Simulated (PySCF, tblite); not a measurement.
Isomers of C4H4FOSi (doublet state), one GFN2-xTB conformer each. Single-point energies are computed at B3LYP/pcH-1 (PySCF, gas phase, no added dispersion term), electronic only. GFN2-xTB treats the open shell by occupation alone, and not every SCF solution was tested for stability.

```json
{"SMILES": "O=C1[CH]C([SiH2]F)=C1", "GFN2-xTB relative energy (kcal/mol)": "11.5"}
{"SMILES": "O=C1[C]=C([SiH2]F)C1", "GFN2-xTB relative energy (kcal/mol)": "28.1"}
{"SMILES": "O=C1C=C([SiH]F)C1", "GFN2-xTB relative energy (kcal/mol)": "0.0"}
```

Conformers: `[O:1]=[C:2]1[CH:3][C:4]([SiH2:5][F:6])=[CH:7]1` (doublet state) with C3–C4–Si5–F6 0°; `[O:1]=[C:2]1[C:3]=[C:4]([SiH2:5][F:6])[CH2:7]1` (doublet state) with C3–C4–Si5–F6 161°; `[O:1]=[C:2]1[CH:3]=[C:4]([SiH:5][F:6])[CH2:7]1` (doublet state) with C3–C4–Si5–F6 179°.

What does B3LYP/pcH-1 give for the same structures?

| SMILES | B3LYP/pcH-1 E (Eh) | B3LYP/pcH-1 (kcal/mol) | GFN2-xTB (kcal/mol) | point group |
| --- | --- | --- | --- | --- |
| O=C1[CH]C([SiH2]F)=C1 | -619.36855 | 0.0 | 11.5 | Cs |
| O=C1C=C([SiH]F)C1 | -619.36139 | 4.5 | 0.0 | Cs |
| O=C1[C]=C([SiH2]F)C1 | -619.33541 | 20.8 | 28.1 | C1 |

GFN2-xTB puts O=C1C=C([SiH]F)C1 lowest instead; measured from each level's own lowest isomer, the values differ by up to 11.5 kcal/mol (O=C1[CH]C([SiH2]F)=C1: 11.5 against 0.0). Neighbours under 5.0 kcal/mol apart (O=C1[CH]C([SiH2]F)=C1 and O=C1C=C([SiH]F)C1) can change places with a better method, another conformer or zero-point energy.

What happens when harmonic zero-point energies from GFN2-xTB frequencies are added?

```json
{"SMILES": "O=C1[CH]C([SiH2]F)=C1", "ZPE (kcal/mol)": "38.5", "electronic (kcal/mol)": "0.0", "with ZPE (kcal/mol)": "0.0"}
{"SMILES": "O=C1C=C([SiH]F)C1", "ZPE (kcal/mol)": "42.0", "electronic (kcal/mol)": "4.5", "with ZPE (kcal/mol)": "8.0"}
{"SMILES": "O=C1[C]=C([SiH2]F)C1", "ZPE (kcal/mol)": "39.8", "electronic (kcal/mol)": "20.8", "with ZPE (kcal/mol)": "22.1"}
```

The zero-point energies span 3.5 kcal/mol. The order is unchanged.

Wall-clock times with 11 atoms in the input, where recorded: PySCF (3 runs), 53 to 91 s each. They ran on one thread of Arm Neoverse V1 (where recorded). Each time covers all that its run computed. Some hosts were shared with other jobs.
